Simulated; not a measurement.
The nuclear charge of the polonium ion Po+ is varied continuously with 83 electrons held in [Hg] 6p3. All-electron calculation, scalar-relativistic Kohn-Sham, PBE, spin-polarised, spherical densities, point nucleus; open shells are filled with parallel spins first (spin-orbit coupling, left out, can overturn this in heavy ions). Program: a radial shooting solver on a logarithmic mesh with Libxc functionals. By the Hellmann-Feynman theorem dE/dZ = E(electron-nucleus)/Z, the electronic potential at the nucleus. The scalar-relativistic energy here is not variational (the density holds large components alone), so the two differ by a part that grows with Z.

Z     E (hartree)  E(electron-nucleus)/Z (hartree)  HOMO  e(HOMO) (eV)  <r> HOMO (bohr)
83    -21530.8208                         -648.576    6p        -5.179            3.016
83.5  -21860.0263                         -654.807    6p        -9.242            2.781
84    -22192.4351                         -661.059    6p       -13.772            2.604
84.5  -22528.0609                         -667.337    6p       -18.708            2.462
85    -22866.9188                         -673.642    6p       -24.014            2.343

The central difference of E at Z = 84 is -668.035 hartree, to compare with the third column; the second derivative is -12.9 hartree.

Timing: 5 timed runs behind this took 0.36 to 0.37 s of wall time each (median 0.37 s), on one thread (processor not recorded).
